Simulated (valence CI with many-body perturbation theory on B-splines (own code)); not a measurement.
Values are calculated unless marked as measured or tabulated.
## Hyperfine factors and g values of No⁷⁹⁺

Level of theory: configuration interaction combined with many-body perturbation theory (CI+MBPT): five valence electrons over a frozen Dirac-Fock core [Ar], radial functions for each j: 7 s, 7 p, 8 d, 6 f, 4 g, 1 h, with the one-electron correlation potential Σ1 (screened to all orders), the two-electron term Σ2, the three-electron term Σ3, Breit, model QED; selected single and double excitations, second order for the rest (own B-spline code, finite nucleus).

The last digits are not significant, and no measured levels were compared; by estimate large intervals hold to a few tenths of a per cent, small ones and those within an open d or f shell to about a per cent. The list stops below the first excitations out of the core. Only levels of the ground parity were solved; by the run's estimate the other parity begins above the list, which can be wrong where configurations are misplaced.

A/g_I is the dipole constant over the nuclear g factor μ/I (μ in nuclear magnetons, uniformly magnetised nucleus), B/Q the quadrupole constant per barn. Both hold the static response of the core; the bare values leave it out. Large factors of s and p1/2 electrons are usually good to 5 to 10 %; those of open d and f shells near neutrality can be off by tens of per cent, and small factors of p3/2, d and f electrons come from cancelling terms and can be off by a factor of two or in sign, in half-filled shells by more. B is blank for J = 1/2, where it vanishes, and for nearly pure S terms. Energies count from the lowest level.

Levels are named by their leading jj configuration (3d3/2^4 stands for four electrons in 3d with j = 3/2), which in mixed levels can hold well under half, so a name can repeat and another be missing. Letters in brackets count levels of one name in rising energy.

```csv
Level,E (× 10³ cm⁻¹),g,A/g_I (MHz),A/g_I bare,B/Q (MHz/b),B/Q bare
(3d3/2^4 3d5/2) J=5/2,0.00,1.199,119000,122000,250000,249000
(3d3/2^3 3d5/2^2) J=5/2 [a],2450.5,1.292,65400,69200,75200,74500
(3d3/2^3 3d5/2^2) J=11/2,2565.3,1.072,180000,182000,-42600,-44100
(3d3/2^3 3d5/2^2) J=7/2 [a],2571.1,1.150,135000,138000,260000,260000
(3d3/2^3 3d5/2^2) J=3/2 [a],2610.6,1.082,184000,186000,217000,217000
(3d3/2^3 3d5/2^2) J=9/2,2653.5,1.110,159000,161000,275000,275000
(3d3/2^3 3d5/2^2) J=5/2 [b],2714.6,1.106,162000,165000,-31400,-31100
(3d3/2^3 3d5/2^2) J=7/2 [b],2761.2,1.043,197000,199000,-298000,-298000
(3d3/2^3 3d5/2^2) J=1/2,2796.1,1.661,-106000,-99000,,
(3d3/2^3 3d5/2^2) J=3/2 [b],3019.8,0.803,319000,318000,-311000,-311000
```

Timing: the calculation behind this took 64 s of wall time on one thread of Arm Neoverse V2. The host was shared with other jobs, which can slow a run.
